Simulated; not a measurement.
Program: an electronic-structure code. Geometries: PBE0-D4/def2-TZVP. ΔE: electronic, gas phase. CCSD(T)/CBS adds triple-zeta CCSD(T) − MP2 to the extrapolated MP2 energy (def2 sets, frozen cores). This one scheme is used for every species. DFT in def2-TZVPP. One conformer a species, not always the lowest.

`CB[SiH]([SiH3])Cl` + CH₃NH₂ → `CN[SiH]([SiH3])Cl` + `BC`  (cleavage of the Si–B bond)

```json
{"level": "r2SCAN-D4", "ΔE (kJ/mol)": "-65.8"}
{"level": "ωB97M-V", "ΔE (kJ/mol)": "-74.4"}
{"level": "B2PLYP", "ΔE (kJ/mol)": "-73.6"}
{"level": "PBE0", "ΔE (kJ/mol)": "-59.1"}
{"level": "HF/def2-TZVPP", "ΔE (kJ/mol)": "-82.8"}
{"level": "CCSD/def2-TZVPP", "ΔE (kJ/mol)": "-71.9"}
{"level": "MP2/def2-QZVPP", "ΔE (kJ/mol)": "-79.7"}
{"level": "CCSD/CBS(def2)", "ΔE (kJ/mol)": "-72.7"}
```

Problem. What does CCSD(T)/CBS give? (An estimate is asked.)

Solution. The calculation gave: -71.4 kJ/mol. The listed levels differ from it by 5.6, -3.0, -2.2, 12.3, -11.4, -0.5, -8.3, -1.3 kJ/mol.

Largest T1 diagnostic among the species: 0.012.

In def2-TZVPP, CCSD(T) changes the Hartree–Fock value by +12.1 kJ/mol (the triples alone add +1.2 kJ/mol) and MP2 changes it by +4.0 kJ/mol. The D4 term adds −3.0 kJ/mol with B3LYP and −1.6 kJ/mol with PBE0; it sums over pairs of atoms, weighted by their polarisabilities, and B3LYP, whose exchange is more repulsive, gets the larger term.

B3LYP here is the variant with VWN-RPA as its local correlation; programs differ in this.

CCSD(T)/CBS has its own doubt, a few kJ/mol and more with outer-core shells, so smaller differences from it don't rank the levels.

Wall-clock times of runs on species here (7 to 13 atoms): PBE0-D4/def2-TZVPP single point (4 runs), 1.1 to 4.8 s each; CCSD(T)/def2-TZVPP single point (4 runs), 7 s to 4.5 min each. They ran on 2 to 4 threads of Arm Neoverse V1 or Intel Xeon Platinum 8581C (where recorded). Some hosts were shared with other jobs. The program was a development build.
